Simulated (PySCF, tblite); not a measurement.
Isomers of C8H13PSi, one GFN2-xTB conformer each. Single-point energies are computed at PBE0/pcSseg-1 (PySCF, gas phase, no added dispersion term), electronic only.

**Question.** Rank them by PBE0/pcSseg-1 energy, lowest first (kcal/mol).
A. `C[Si](C)(C)c1ccccp1`
B. `C[Si](C)(C)c1cccpc1`
C. `C[Si](C)(C)c1ccpcc1`

**Answer.** A (0.0), C (1.5), B (1.5).

Neighbours under 2.5 kcal/mol apart (C[Si](C)(C)c1ccccp1 and C[Si](C)(C)c1ccpcc1; C[Si](C)(C)c1ccpcc1 and C[Si](C)(C)c1cccpc1) can change places with a better method, another conformer or zero-point energy. GFN2-xTB itself gives, in the same order: 0.6, 0.0, 0.0. GFN2-xTB puts C[Si](C)(C)c1ccpcc1 lowest instead; measured from each level's own lowest isomer, the values differ by up to 1.5 kcal/mol (C[Si](C)(C)c1ccpcc1: 0.0 against 1.5).

**Question.** Which frontier levels, dipoles and rotational constants go with these structures?

**Answer.** 
```json
{"SMILES": "C[Si](C)(C)c1ccccp1", "HOMO (eV, PBE0/pcSseg-1)": "-7.04", "LUMO (eV)": "-1.52", "dipole (D)": "1.54", "A, B, C (MHz)": "1686, 666.0, 565.3"}
{"SMILES": "C[Si](C)(C)c1ccpcc1", "HOMO (eV, PBE0/pcSseg-1)": "-7.05", "LUMO (eV)": "-1.57", "dipole (D)": "1.98", "A, B, C (MHz)": "1935, 545.2, 494.1"}
{"SMILES": "C[Si](C)(C)c1cccpc1", "HOMO (eV, PBE0/pcSseg-1)": "-7.08", "LUMO (eV)": "-1.46", "dipole (D)": "1.89", "A, B, C (MHz)": "1747, 589.8, 515.4"}
```

**Question.** What happens when harmonic zero-point energies from GFN2-xTB frequencies are added?

**Answer.** 
```csv
SMILES,ZPE (kcal/mol),electronic (kcal/mol),with ZPE (kcal/mol)
C[Si](C)(C)c1ccccp1,114.8,0.0,0.0
C[Si](C)(C)c1ccpcc1,114.8,1.5,1.5
C[Si](C)(C)c1cccpc1,114.8,1.5,1.6
```

The zero-point energies span 0.0 kcal/mol. The order is unchanged.

**Question.** As an exercise, what shares would exp(−E/RT) give at 1000 K from these electronic energies alone (no entropy, no degeneracies)?

**Answer.** RT = 1.987 kcal/mol: C[Si](C)(C)c1ccccp1 51.8 %, C[Si](C)(C)c1ccpcc1 24.2 %, C[Si](C)(C)c1cccpc1 24.0 %.

Wall times with 23 atoms in the input, where recorded: PBE0/pcSseg-1 NMR shielding in PySCF (3 runs), 63 s to 2.8 min each. They ran on one thread of Arm Neoverse V2 (where recorded). Some hosts were shared, so the times are rough.
